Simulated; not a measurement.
Total energies of C6H12O3 (`CCOCOC(=O)CC`).

```xyz
21

C     1.777    2.054   -1.709
C     1.725    0.844   -0.815
O     1.176    1.233    0.432
C     1.141    0.230    1.371
O     0.187   -0.778    1.036
C    -1.079   -0.582    1.469
O    -1.406    0.316    2.192
C    -1.999   -1.628    0.908
C    -2.253   -1.402   -0.579
H     2.395    2.837   -1.264
H     2.198    1.789   -2.680
H     0.774    2.457   -1.866
H     1.110    0.055   -1.264
H     2.731    0.430   -0.655
H     2.094   -0.306    1.432
H     0.869    0.683    2.323
H    -2.930   -1.577    1.473
H    -1.549   -2.611    1.064
H    -2.944   -2.154   -0.964
H    -2.693   -0.418   -0.755
H    -1.325   -1.470   -1.149
```

Charge 0, multiplicity 1. The geometry is a stationary point of PBE0-D4/def2-TZVP. It is one conformer, not always the lowest. Basis def2-TZVPP.

RPA on PBE orbitals: Hartree–Fock energy of these orbitals -458.87873 Eh, correlation -2.75353 Eh (frozen core).

```csv
functional,energy without D4 (Eh),D4 term (kJ/mol)
PBE,-461.17010,-41.7
revPBE,-461.58059,-140.5
r2SCAN,-461.47545,-12.0
B97M-V,-461.66846,–
PBE0,-461.20181,-35.5
r2SCANh,-461.45163,-12.5
r2SCAN0,-461.41812,-13.5
BHLYP,-461.46674,-44.9
ωB97X-V,-461.59216,–
ωB97M-V,-461.54373,–
```

**Question.** Give the same for LDA (SPW92), BLYP, B3LYP, HSE06 (plane-wave form), CAM-B3LYP, LC-ωPBE, B2PLYP, PBE-QIDH. (An estimate is asked.)

**Answer.** The program gave:
| functional | energy without D4 (Eh) | D4 term (kJ/mol) |
| --- | --- | --- |
| LDA (SPW92) | -457.91835 | – |
| BLYP | -461.56640 | -91.2 |
| B3LYP | -461.73956 | -65.3 |
| HSE06 (plane-wave form) | -461.17755 | -32.8 |
| CAM-B3LYP | -461.52695 | -35.4 |
| LC-ωPBE | -461.45108 | – |
| B2PLYP | -461.36363 | – |
| PBE-QIDH | -461.13761 | – |

B3LYP takes the VWN-RPA correlation (the form of Gaussian; ORCA's B3LYP/G). HSE06 is the plane-wave form, built on full-range PBE exchange. The double hybrids freeze the cores in their second-order part.

LC-ωPBE has ω = 0.4 bohr⁻¹.

Wall-clock times of runs on this molecule (21 atoms): wB97X-V/def2-TZVPP single point, 10 s; LC-wPBE/def2-TZVPP single point, 11 s; wB97M-V/def2-TZVPP single point, 17 s; PBE0-D4/def2-TZVPP single point, 21 s; B97M-V/def2-TZVPP single point, 23 s; PBE0-D4/def2-TZVP relaxation, 67 s. They ran on one NVIDIA H100 GPU, with 4 threads of AMD EPYC 7R13. The hosts and some GPUs were shared, so the times are rough. The program was a development build.
